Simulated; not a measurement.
Coupled-cluster run, C2H8GeSi (`C[CH]1[SiH2][GeH2]1`).

```yaml
crystal:
  periodic: [false, false, false]
  atoms:
    - {symbol: C, position_ang: [-1.418693, 0.706761, 0.206957]}
    - {symbol: C, position_ang: [0.069382, 0.583166, -0.044255]}
    - {symbol: Si, position_ang: [1.165708, -0.529841, 1.016406]}
    - {symbol: Ge, position_ang: [0.785756, -0.881144, -1.223660]}
    - {symbol: H, position_ang: [-1.940930, 1.120298, -0.660514]}
    - {symbol: H, position_ang: [-1.626232, 1.356629, 1.063403]}
    - {symbol: H, position_ang: [-1.872774, -0.263921, 0.424212]}
    - {symbol: H, position_ang: [0.548414, 1.532201, -0.288744]}
    - {symbol: H, position_ang: [0.456872, -1.378922, 2.005025]}
    - {symbol: H, position_ang: [2.434229, 0.027968, 1.545494]}
    - {symbol: H, position_ang: [-0.267752, -1.893112, -1.680356]}
    - {symbol: H, position_ang: [1.743021, -0.435183, -2.330067]}
basis:
  gaussian: {orbitals: def2-TZVPP}
correlation: {method: ccsd_t}
```

```sh
$ dft run in.yaml --threads 4 --pin off --events-out ev --progress --plain --max-ram 10444MiB
```

The program prints (abridged):

```
Functional definition: HF
1544 factors; integrals over basis functions are off by at most 1.1e-3 eV
mean field evaluation 1: about -66519.1581 eV, gradient 3.4e1 eV
mean field evaluation 2: about -66519.3767 eV, gradient 3.5e1 eV
mean field evaluation 4: about -66522.9632 eV, gradient 4.3e0 eV
mean field evaluation 8: about -66523.0381 eV, gradient 2.4e-1 eV
mean field -66523.03837341 eV, -2444.6765692881 hartree, gradient 3.4e-6 eV, S^2 0.000000; 0 other end points of the search recorded, 0 dependent functions left out
16 core orbitals not correlated: weight in the atoms' cores, before any rotation towards them, 1.000 or more for the frozen orbitals, at most 0.000 for the correlated occupied ones
reference -66523.03837341 eV, -2444.6765692881 hartree; 17, 17 occupied and 231, 231 virtual orbitals, 1544 factors
second order -20.01037139 eV of doubles, -0.00000000 eV of singles
cycle   1  -20.50798183 eV  change   -5.0e-1 eV  update   1.1e-1
cycle   2  -21.16307616 eV  change   -6.6e-1 eV  update   3.2e-2
cycle   3  -21.24273090 eV  change   -8.0e-2 eV  update   1.4e-2
cycle   4  -21.23671078 eV  change    6.0e-3 eV  update   3.5e-3
cycle   5  -21.23635790 eV  change    3.5e-4 eV  update   1.4e-3
cycle   6  -21.23595088 eV  change    4.1e-4 eV  update   4.6e-4
cycle   7  -21.23590467 eV  change    4.6e-5 eV  update   1.7e-4
cycle   8  -21.23594083 eV  change   -3.6e-5 eV  update   5.8e-5
cycle   9  -21.23594945 eV  change   -8.6e-6 eV  update   1.9e-5
perturbative correction -0.87589063 eV, -0.0321883870 hartree
Total energy: -66545.15021349 eV, -2445.4891644229 hartree
```

Run time 52 s (4 threads of an Intel Xeon 6975P-C on a shared host); peak host memory 6.8 GiB.

The correlation energy is -22.112 eV, 4.0 % of it from (T); the T1 diagnostic reads 0.0117.
